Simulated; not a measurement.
A set of 12 reactions (ligand exchange), with CCSD(T)/CBS values in kJ/mol:

| reaction | ΔE |
| --- | --- |
| `[SbH2][O]C1=CC1` + `N[SiH](O)F` → `N[SiH](F)[O][SbH2]` + `OC1=CC1` | -5.0 |
| `BCCOC` + `[BH2][AlH][OH]` → `B[O][AlH][BH2]` + `CCOC` | -140.4 |
| `N=CC([SiH3])Cl` + `OC(F)(F)F` → `FC(F)(F)O[SiH3]` + `N=CCCl` | -96.4 |
| `F[SiH](F)O[SiH2]Cl` + `S[SiH2]Cl` → `Cl[SiH2]S[SiH2]Cl` + `O[SiH](F)F` | 49.0 |
| `CN(C)BO` + NH₃ → `CN(C)BN` + H₂O | 28.4 |
| `[CH3][In]([NH2])[SH]` + HBr → `[NH2][In]([SH])[Br]` + CH₄ | -157.5 |
| `[SiH3]C1[SiH2][SiH2]1` + `[OH][In]([SH])[Br]` → `[SiH3][O][In]([SH])[Br]` + `C1[SiH2][SiH2]1` | -112.2 |
| `OC=C=[CH][InH2]` + HCl → `[Cl][InH2]` + `C=C=CO` | -130.1 |
| `F[SiH](F)O[SiH2]Cl` + H–F → `F[SiH2]O[SiH](F)F` + HCl | -44.4 |
| `C[CH2][Sn]([F])([F])[F]` + `C[Si](C)(C)O` → `C[Si](C)(C)[O][Sn]([F])([F])[F]` + `CC` | -31.4 |
| `[SiH3][InH][SeH]` + `O[SiH](O)O` → `O[SiH](O)O[SiH3]` + `[SeH][InH2]` | -66.9 |
| `N#[C][Sn]([Cl])([C]#N)[C]#N` + HCl → `N#[C][Sn]([Cl])([Cl])[C]#N` + `C#N` | -78.0 |

Computed with an electronic-structure code on PBE0-D4/def2-TZVP structures; ΔE is electronic, products minus reactants. CCSD(T)/CBS is the MP2 limit (def2-TZVPP, def2-QZVPP) plus CCSD(T) − MP2 in def2-TZVPP, frozen cores. This one scheme is used for every species. DFT in def2-TZVPP. B3LYP here is the variant with VWN-RPA as its local correlation; programs differ in this. Elements past krypton have def2 core potentials. For Br, In, Sb, Se, Sn outer-core shells are correlated without core-valence functions, which leaves a few kJ/mol of doubt a bond. Scalar relativity is left out up to krypton. One conformer a species, not always the lowest. Close contacts that the SMILES don't draw, and that count in the energies: H···Si 1.62 Å in `[SiH3]C1[SiH2][SiH2]1`.

Q: Give the mean, mean absolute and largest difference (level minus CCSD(T)/CBS, kJ/mol) for: B3LYP-D4, ωB97M-V, B2PLYP, r2SCAN, B3LYP, HF/def2-TZVPP, SCS-MP2/def2-TZVPP, CCSD/def2-TZVPP, CCSD(T)/def2-TZVPP, HF/def2-QZVPP, SCS-MP2/def2-QZVPP, HF/CBS(def2), MP2/CBS(def2), CCSD/CBS(def2). (An estimate is asked.)

A: The calculation gave: 
| level | mean | mean absolute | largest |
| --- | --- | --- | --- |
| B3LYP-D4 | -1.7 | 3.2 | -7.4 |
| ωB97M-V | 0.2 | 2.8 | 10.8 |
| B2PLYP | -1.9 | 4.6 | 7.5 |
| r2SCAN | -1.6 | 3.5 | -6.9 |
| B3LYP | -2.3 | 6.3 | 11.1 |
| HF/def2-TZVPP | -12.8 | 19.2 | -40.5 |
| SCS-MP2/def2-TZVPP | -0.7 | 4.7 | -9.9 |
| CCSD/def2-TZVPP | 0.2 | 4.1 | 9.2 |
| CCSD(T)/def2-TZVPP | 1.8 | 3.2 | 7.9 |
| HF/def2-QZVPP | -13.7 | 20.5 | -42.1 |
| SCS-MP2/def2-QZVPP | -2.0 | 3.7 | -9.7 |
| HF/CBS(def2) | -13.8 | 20.6 | -42.4 |
| MP2/CBS(def2) | -0.2 | 2.5 | -6.5 |
| CCSD/CBS(def2) | -1.5 | 2.6 | -5.8 |

The largest T1 diagnostic in the set is 0.015, for `[SiH3]C1[SiH2][SiH2]1` (customary mark 0.02).

CCSD(T)/CBS is a level of theory with its own doubt, and the functionals carry their triple-zeta basis error, so these figures describe this set and don't rank the functionals.

Wall-clock times of runs on species here (2 to 18 atoms): PBE0-D4/def2-TZVPP single point (45 runs), 0.15 to 9 s each on 2 to 4 threads, plus one NVIDIA H100 GPU for one of the runs; B97M-V/def2-TZVPP single point (42 runs), 0.45 to 19 s each on 2 to 4 threads, plus one NVIDIA H100 GPU for one of the runs; CCSD(T)/def2-QZVPP single point (12 runs), 0.75 s to 4.8 min each on 2 to 4 threads, plus one NVIDIA H100 GPU for 3 of the runs; MP2/def2-QZVPP single point (33 runs), 3.1 to 48 s each on 2 to 4 threads, plus one NVIDIA H100 GPU for 4 of the runs; PBE0-D4/def2-TZVP relaxation (45 runs), 0.65 s to 2.7 min each on 2 to 4 threads, plus one NVIDIA H100 GPU for 5 of the runs; PBE0-D4/def2-TZVP vibrational analysis (41 runs), 0.8 s to 5.2 min each on 2 to 4 threads, plus one NVIDIA H100 GPU for one of the runs. They ran on various AMD EPYC, Arm Neoverse and Intel Xeon processors (where recorded). Some hosts and some GPUs were shared with other jobs. The program was a development build.
